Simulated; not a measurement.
Program: an electronic-structure code. Geometries: PBE0-D4/def2-TZVP. ΔE: electronic, gas phase. CCSD(T)/CBS is the MP2 limit (def2-TZVPP, def2-QZVPP) plus CCSD(T) − MP2 in def2-TZVPP, frozen cores. This one scheme is used for every species. Double bonds are as drawn, so ΔE can hold a change between cis and trans. Functionals use def2-TZVPP. B3LYP here is the variant with VWN-RPA as its local correlation; programs differ in this. HSE06 is defined as in plane-wave codes. Each species was taken in one conformer, which may not be the lowest.

Reaction (formal exchange of groups at a C–O bond): `CO/C(O)=C\C(=O)C(F)(F)F` + `c1ccccc1` → `O=C(/C=C(\O)c1ccccc1)C(F)(F)F` + CH₃OH

`CO/C(O)=C\C(=O)C(F)(F)F`:

```xyz
16

C     1.653    1.272    0.605
O     0.704    0.231    0.830
C    -0.585    0.550    0.799
O    -0.963    1.616    1.514
C    -1.519   -0.156    0.131
C    -1.357   -1.228   -0.823
O    -2.302   -1.833   -1.273
C     0.047   -1.636   -1.353
F     0.740   -0.571   -1.790
F    -0.072   -2.472   -2.371
F     0.771   -2.245   -0.409
H     2.603    0.770    0.437
H     1.381    1.852   -0.279
H     1.751    1.933    1.471
H    -0.300    1.814    2.185
H    -2.551    0.104    0.327
```

`c1ccccc1`:

```xyz
12

C     1.247   -0.544    0.272
C     0.807   -0.439   -1.040
C    -0.440    0.105   -1.312
C    -1.247    0.544   -0.272
C    -0.807    0.439    1.040
C     0.440   -0.105    1.312
H     2.222   -0.969    0.484
H     1.438   -0.782   -1.852
H    -0.784    0.187   -2.337
H    -2.222    0.969   -0.484
H    -1.438    0.782    1.852
H     0.784   -0.187    2.337
```

`O=C(/C=C(\O)c1ccccc1)C(F)(F)F`:

Z-matrix (Å, degrees):
```
C
F 1 1.338
C 1 1.552 2 111.3
F 1 1.324 2 107.6 3 -121.1
F 1 1.337 2 108.5 3 122.6
O 3 1.209 1 117.0 2 -122.5
C 3 1.450 1 121.5 2 56.7
C 7 1.352 3 131.6 1 2.9
H 7 1.082 3 111.9 1 -178.2
O 8 1.337 7 122.2 3 4.9
C 8 1.473 7 121.5 3 -177.1
H 10 0.963 8 109.4 7 -167.9
C 11 1.394 8 121.0 7 37.2
C 11 1.396 8 119.8 7 -143.5
C 13 1.383 11 120.3 8 179.5
H 13 1.083 11 119.4 8 1.1
C 14 1.385 11 120.4 8 -179.7
H 14 1.085 11 120.1 8 3.2
C 15 1.388 13 120.3 11 0.1
H 15 1.084 13 119.7 11 -179.3
H 17 1.084 14 119.8 11 -179.0
H 19 1.084 15 120.1 13 180.0
```

CH₃OH:

Cartesian coordinates in Å:
```
C 0.076 -0.077 -0.339
O -0.263 -0.332 1.004
H 0.134 -1.043 -0.843
H 1.050 0.417 -0.438
H -0.679 0.530 -0.853
H -0.318 0.505 1.469
```

| level | ΔE (kJ/mol) | difference from CCSD(T)/CBS |
| --- | --- | --- |
| LDA (SPW92) | -16.0 | 9.5 |
| revPBE-D4 | -23.8 | 1.7 |
| BLYP-D4 | -18.6 | 6.9 |
| r2SCAN-D4 | -15.6 | 9.9 |
| B97M-V | -17.2 | 8.3 |
| PBE0-D4 | -20.9 | 4.6 |
| B3LYP-D4 | -18.1 | 7.4 |
| r2SCANh-D4 | -16.1 | 9.4 |
| r2SCAN0-D4 | -16.7 | 8.8 |
| HSE06-D4 | -21.0 | 4.5 |
| BHLYP-D4 | -15.9 | 9.6 |
| ωB97X-V | -13.4 | 12.1 |
| ωB97M-V | -15.2 | 10.3 |
| B2PLYP | -17.8 | 7.7 |
| PBE-QIDH | -22.3 | 3.2 |
| PBE | -16.4 | 9.1 |
| revPBE | -15.8 | 9.7 |
| r2SCAN | -13.7 | 11.8 |
| PBE0 | -16.8 | 8.7 |
| B3LYP | -11.8 | 13.7 |
| r2SCANh | -14.0 | 11.5 |
| HSE06 | -17.1 | 8.4 |
| BHLYP | -10.4 | 15.1 |
| CAM-B3LYP | -9.4 | 16.1 |
| LC-ωPBE | -14.0 | 11.5 |
| HF/def2-SVP | 2.5 | 28.0 |
| MP2/def2-SVP | -23.9 | 1.6 |
| CCSD/def2-SVP | -13.8 | 11.7 |
| CCSD(T)/def2-SVP | -16.6 | 8.9 |
| HF/def2-TZVPP | -2.3 | 23.2 |
| MP2/def2-TZVPP | -31.9 | -6.4 |
| SCS-MP2/def2-TZVPP | -26.7 | -1.2 |
| CCSD/def2-TZVPP | -20.6 | 4.9 |
| CCSD(T)/def2-TZVPP | -23.9 | 1.6 |
| HF/def2-QZVPP | -2.5 | 23.0 |
| MP2/def2-QZVPP | -32.9 | -7.4 |
| SCS-MP2/def2-QZVPP | -27.8 | -2.3 |
| HF/CBS(def2) | -2.5 | 23.0 |
| MP2/CBS(def2) | -33.5 | -8.0 |
| CCSD/CBS(def2) | -22.3 | 3.2 |
| CCSD(T)/CBS | -25.5 | 0 |

Largest T1 diagnostic among the species: 0.014.

The D4 term adds −6.3 kJ/mol with B3LYP and −4.1 kJ/mol with PBE0; it sums over pairs of atoms, weighted by their polarisabilities, and B3LYP, whose exchange is more repulsive, gets the larger term. In def2-TZVPP, CCSD(T) changes the Hartree–Fock value by −21.6 kJ/mol (the triples alone add −3.3 kJ/mol) and MP2 changes it by −29.6 kJ/mol.

CCSD(T)/CBS has its own doubt, a few kJ/mol and more with outer-core shells, so smaller differences from it don't rank the levels.

Wall times of runs on species here (6 to 22 atoms): BLYP-D4/def2-TZVPP single point (4 runs), 1.2 to 7.5 s each on 2 to 11 threads, plus one NVIDIA H100 GPU for 2 of the runs; PBE-D4/def2-TZVPP single point (4 runs), 1.4 to 7.5 s each on 2 to 11 threads, plus one NVIDIA H100 GPU for 2 of the runs; r2SCANh-D4/def2-TZVPP single point (4 runs), 2.2 to 5.5 s each on 2 to 11 threads, plus one NVIDIA H100 GPU for 2 of the runs; wB97X-V/def2-TZVPP single point (4 runs), 2.9 to 12 s each on 2 to 11 threads, plus one NVIDIA H100 GPU for 2 of the runs; MP2/def2-QZVPP single point (3 runs), 7.5 to 39 s each on 4 to 11 threads, plus one NVIDIA H100 GPU for 2 of the runs; PBE0-D4/def2-TZVP vibrational analysis (2 runs), 29 s to 3.3 min each on 2 to 4 threads, plus one NVIDIA H100 GPU for one of the runs. They ran on AMD EPYC 7R13 or Arm Neoverse V1 (where recorded). Some hosts and some GPUs were shared with other jobs. The program was a development build.
